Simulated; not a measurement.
## C9H12F3Os−: where a starting geometry ends

The starting geometry of this gas-phase singlet was optimised with GFN2-xTB.

```yaml
atoms:
  - { symbol: C, position_ang: [2.1900, 0.5644, 2.4875] }
  - { symbol: C, position_ang: [1.4369, 0.9078, 1.3857] }
  - { symbol: C, position_ang: [-0.5751, -2.6311, 1.5701] }
  - { symbol: C, position_ang: [-1.2781, -3.6794, 1.2152] }
  - { symbol: C, position_ang: [1.1081, 0.0289, 0.3222] }
  - { symbol: C, position_ang: [1.6399, -1.2978, 0.2866] }
  - { symbol: C, position_ang: [-2.1692, 0.5417, 1.2631] }
  - { symbol: C, position_ang: [-1.5145, -0.0098, 2.3670] }
  - { symbol: C, position_ang: [-2.0060, 1.9078, 0.8035] }
  - { symbol: F, position_ang: [-1.3706, 2.0968, -0.4125] }
  - { symbol: F, position_ang: [-3.2165, 2.5354, 0.5683] }
  - { symbol: F, position_ang: [-1.3589, 2.7356, 1.6465] }
  - { symbol: Os, position_ang: [0.4579, -1.1499, 2.0505] }
  - { symbol: H, position_ang: [2.9479, -0.2124, 2.4524] }
  - { symbol: H, position_ang: [2.3395, 1.2942, 3.2744] }
  - { symbol: H, position_ang: [0.9671, 1.8894, 1.3809] }
  - { symbol: H, position_ang: [0.6533, -1.7086, 3.5610] }
  - { symbol: H, position_ang: [-1.1848, -4.6445, 1.6996] }
  - { symbol: H, position_ang: [-2.0033, -3.6376, 0.4118] }
  - { symbol: H, position_ang: [0.5212, 0.4128, -0.5066] }
  - { symbol: H, position_ang: [2.6795, -1.4501, 0.6088] }
  - { symbol: H, position_ang: [1.4114, -1.8828, -0.6043] }
  - { symbol: H, position_ang: [-2.8524, -0.0416, 0.6689] }
  - { symbol: H, position_ang: [-1.0755, 0.7211, 3.0543] }
  - { symbol: H, position_ang: [-2.0773, -0.7986, 2.8719] }
```

Predict what it relaxes into with PBE-D3(BJ)/def2-SVPD.

It rearranges, giving a structure given below by its coordinates. Contacts that open: C8–H25 (1.09 → 2.28 Å). Contacts that close: Os13–H25 (2.69 → 1.65 Å).

The energy falls by 1.10 eV over 67 steps:

```
step  E − E(last) (eV)
   1             1.103
   8             0.503
  16             0.226
  23             0.198
  30             0.115
  38             0.012
  45             0.004
  52             0.001
  60             0.000
  67             0.000
```

Final geometry (Å):

```xyz
25

C     2.2702    0.5133    2.4912
C     1.7474    0.6752    1.1901
C    -0.8127   -2.2216    1.4393
C    -1.6673   -3.0981    0.8914
C     1.6222   -0.4355    0.2832
C     2.0367   -1.7383    0.7572
C    -2.0268    0.7356    1.0262
C    -1.0606    0.5494    1.9625
C    -2.9479    1.8958    0.9818
F    -2.8527    2.6105   -0.2070
F    -4.2834    1.5306    1.0423
F    -2.7669    2.8109    1.9770
Os    0.3897   -0.9909    2.0540
H     3.0515   -0.2269    2.7037
H     2.1927    1.3527    3.1952
H     1.2608    1.6218    0.9079
H     1.1649   -1.9725    3.1456
H    -1.9805   -4.0058    1.4307
H    -2.1074   -2.9134   -0.1019
H     1.1040   -0.2860   -0.6751
H     2.9911   -1.8190    1.3022
H     1.8155   -2.6028    0.1130
H    -2.2105    0.0133    0.2142
H    -1.0087    1.3452    2.7296
H    -0.2509   -0.8517    3.5727
```

The end wasn't checked by frequencies. Atoms past krypton carry core potentials, without spin–orbit terms. Run with an electronic-structure code, 7.1 min on 8 threads of Arm Neoverse V2 (shared host).
